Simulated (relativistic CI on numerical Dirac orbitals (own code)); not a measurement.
# Level scheme of Lr⁵²⁺

Computed by Dirac-Coulomb-Breit CI, separate exchange-only KLI orbitals for each configuration, model QED (radiative potential, 1s self-energy scaled to tabulated hydrogen-like ionisation energies), unscaled Slater integrals (own radial code, finite nucleus).

CI space (outside the closed core [Ar] 3d10): 4s²4p⁶4d¹⁰4f⁵, 4s²4p⁶4d⁹4f⁶, 4s²4p⁶4d¹⁰4f⁴5s, 4s²4p⁵4d¹⁰4f⁶, 4s²4p⁶4d¹⁰4f⁴5p, 4s²4p⁶4d¹⁰4f³5s², 4s4p⁶4d¹⁰4f⁶, 4s²4p⁶4d¹⁰4f³5s5p, 4s²4p⁶4d¹⁰4f⁴5d, 4s²4p⁶4d¹⁰4f³5p², 4s²4p⁶4d¹⁰4f³5s5d, 4p⁶4d¹⁰4f⁷, 4s²4p⁵4d¹⁰4f⁴5s². Levels of other configurations are missing.

The lowest level is 4s²4p⁶4d¹⁰4f⁵ ⁴G°5/2, with 35 % of that term; Hund's rules for 4s²4p⁶4d¹⁰4f⁵ give ⁶H° with J = 5/2, of which the calculation keeps J, while another term leads.

```
No.  Configuration  Term     J  E (cm⁻¹)   %  Landé g  Lifetime (s)
  1  4s²4p⁶4d¹⁰4f⁵   ⁴G°   5/2         0  35    0.754              
  2  4s²4p⁶4d¹⁰4f⁵   ⁶H°   7/2    176525  40    0.974      4.72e-06
  3  4s²4p⁶4d¹⁰4f⁵   ⁶H°   5/2    189899  31    0.906      5.46e-06
  4  4s²4p⁶4d¹⁰4f⁵   ⁴F°   3/2    197951  38    0.834      8.98e-06
  5  4s²4p⁶4d¹⁰4f⁵   ⁶F°   1/2    215809  36   -0.055      3.50e-03
  6  4s²4p⁶4d¹⁰4f⁵   ²L°  15/2    222247  29    0.987              
  7  4s²4p⁶4d¹⁰4f⁵   ²H°   9/2    230732  22    1.001      2.64e-04
  8  4s²4p⁶4d¹⁰4f⁵   ⁴I°  11/2    244179  21    0.996      2.40e-02
  9  4s²4p⁶4d¹⁰4f⁵   ²K°  13/2    250001  22    0.988      5.12e-03
 10  4s²4p⁶4d¹⁰4f⁵   ²G°   7/2    265238  18    1.065      5.45e-05
 11  4s²4p⁶4d¹⁰4f⁵   ²G°   9/2    290106  17    1.071      1.93e-04
 12  4s²4p⁶4d¹⁰4f⁵   ²D°   5/2    310166  18    1.241      2.90e-05
 13  4s²4p⁶4d¹⁰4f⁵   ²H°  11/2    320682  23    1.100      3.64e-04
 14  4s²4p⁶4d¹⁰4f⁵   ⁴P°   3/2    333318  26    1.489      1.66e-04
 15  4s²4p⁶4d¹⁰4f⁵   ⁶H°   9/2    387680  36    1.029      2.48e-06
 16  4s²4p⁶4d¹⁰4f⁵   ⁶F°   5/2    396952  34    0.912      2.24e-06
 17  4s²4p⁶4d¹⁰4f⁵   ⁴M°  15/2    404400  35    1.054      5.29e-06
 18  4s²4p⁶4d¹⁰4f⁵   ⁴F°   3/2    409320  47    0.761      3.44e-06
 19  4s²4p⁶4d¹⁰4f⁵   ⁶H°  11/2    409705  41    1.040      4.91e-06
 20  4s²4p⁶4d¹⁰4f⁵   ²G°   7/2    411914  21    1.047      3.05e-06
 21  4s²4p⁶4d¹⁰4f⁵   ²P°   1/2    414361  50    0.196      3.35e-06
 22  4s²4p⁶4d¹⁰4f⁵   ⁴L°  13/2    416701  32    1.046      5.90e-06
 23  4s²4p⁶4d¹⁰4f⁵   ⁴M°  17/2    421469  52    1.015      7.18e-06
 24  4s²4p⁶4d¹⁰4f⁵   ⁴D°   7/2    427681  26    1.248      2.88e-05
 25  4s²4p⁶4d¹⁰4f⁵   ⁴F°   5/2    438691  17    1.146      3.73e-06
 26  4s²4p⁶4d¹⁰4f⁵   ⁴G°   7/2    441570  35    1.000      7.02e-06
 27  4s²4p⁶4d¹⁰4f⁵   ⁶F°   9/2    446281  28    1.072      6.31e-06
 28  4s²4p⁶4d¹⁰4f⁵   ⁴L°  15/2    451303  48    1.001      1.09e-05
 29  4s²4p⁶4d¹⁰4f⁵   ²N°  19/2    453071  37    1.025      2.30e-03
 30  4s²4p⁶4d¹⁰4f⁵   ²N°  21/2    453925  47    1.028      1.92e+02
```

Energies count from the lowest computed level; ° marks odd parity; lifetimes are radiative, by E1, M1, E2, M2 decay to levels of this space only; some are left blank where a channel outside the calculation adds to the decay or the decay crosses a small, uncertain gap.

The mean weight of the leading LS term, summed over parents, in these 30 levels is 32 %, and that of the leading jj configuration (from the same eigenvectors) 92 %, so jj coupling describes them better and the LS labels are nominal.

At this charge energies of transitions that change n are usually good to better than 1 %, and those within a shell (Δn = 0) to a few per cent.

LS names give the leading component of a level, which can be under half, so a name can repeat, a term be missing and a line seem to break the LS rules.

The run behind this took 11 s (wall time) on one thread (processor not recorded).
